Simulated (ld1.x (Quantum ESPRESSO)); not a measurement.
# PBE PAW dataset for Mg (Z = 12), scalar-relativistic all-electron reference.

| Quantity | Value |
| --- | --- |
| Element | Mg (Z = 12) |
| Generator | ld1.x (Quantum ESPRESSO) 7.5 |
| Type | PAW |
| Functional | PBE |
| Relativity | scalar-relativistic |
| Frozen core | [He] 2s2 |
| Valence charge | 8 |
| Reference configuration | 2p6 3s2 3p0 |
| Partial waves | 3s (bound): rcut 2.25, rcutus 2.50 bohr; 3s channel at 0.15 Ry: rcut 2.25, rcutus 2.50 bohr; 2p (bound): rcut 1.05, rcutus 1.25 bohr; 3p (bound, empty): rcut 1.05, rcutus 1.25 bohr; 3d channel at 0.35 Ry: rcut 1.50, rcutus 2.05 bohr |
| Local potential | all-electron potential smoothed inside 2.00 bohr (lloc = -1) |
| Core correction | Bessel-smoothed model core, default radius (core density twice the valence density) |
| Augmentation charge | BESSEL, radius 1.05 bohr |

All-electron outer shells of the reference configuration (PBE, scalar-relativistic, ld1.x):

```tsv
shell	level (eV)	outermost node (bohr)	outermost maximum (bohr)
1s	-1259.65	–	0.09
2s	-79.85	0.18	0.54
2p	-46.61	–	0.48
3s	-4.70	0.90	2.56
3p	-1.33	0.96	3.46
```

Calculated quality:

```
Cutoffs needed                            : 50 Ry and 90 Ry (the cutoffs (Ry, on a coarse ladder) from which the occupation-weighted sum of valence levels, in a spherical-Bessel basis at the reference potential, stays within 10 and 1 mRy of its value at 400 Ry)
Ghost test                                : no extra level below or beside the all-electron valence levels (s, p, d, f tested) (spherical-Bessel basis up to 400 Ry, 20 bohr box)
Configuration tests                       : test run stopped at test 1 of 7 (negative rho)
Lowest eigenvalue of the overlap operator : 0.20 (p channel)
```

Generation and tests took about 0.68 s on one core of a shared server CPU.
